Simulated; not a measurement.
A made-up structure of C2H5BO, closed shell:

```xyz
9
angstrom
B -0.6271 1.1228 -0.2369
C 0.0355 -0.0427 0.5528
C 0.7095 -1.0613 -0.3059
O 1.8721 -1.3482 -0.2342
H -0.8228 2.1747 0.2936
H 2.7992 -1.1481 -0.0308
H 0.6626 0.2548 1.3942
H -0.8797 -0.5155 0.9643
H 0.0519 -1.5360 -1.0674
```

It is relaxed with PBE-D4/def2-SVP and then PBE0-D4/def2-TZVP. Atoms count as bonded within 1.22 times the sum of their covalent radii (H–H: 0.88 Å). The end point is not checked to be a true minimum.

(1) Does its bonding change? (Judge from chemistry; the calculation decides.)

## Answers

(1) By the calculation: Yes. Formed: B1–C3; broken: C2–C3.

Where it ends: The first stage lowers the energy by 4.51 eV in 34 steps. It ends as C₂H₅BO ([CH2][BH][CH][OH]):
B1  (0.460, 0.328, 0.353)
C2  (-0.611, 0.026, 1.293)
C3  (0.810, -0.853, -0.508)
O4  (1.730, -0.891, -1.442)
H5  (1.052, 1.368, 0.213)
H6  (2.154, -0.022, -1.490)
H7  (-1.031, 0.723, 2.014)
H8  (-1.077, -0.958, 1.331)
H9  (0.314, -1.821, -0.433)
(Å)

Labels in which every atom is bracketed show which atoms are joined, not bond orders.

For scale, one of the runs: PBE0-D4/def2-TZVP relaxation, 154 basis functions, launched by `dft run in.yaml --threads 2 --pin off --events-out ev --progress --plain --max-ram 4352MiB`. Hardware: 2 CPU threads of an Arm Neoverse V2, shared host. Wall time about 28 s.
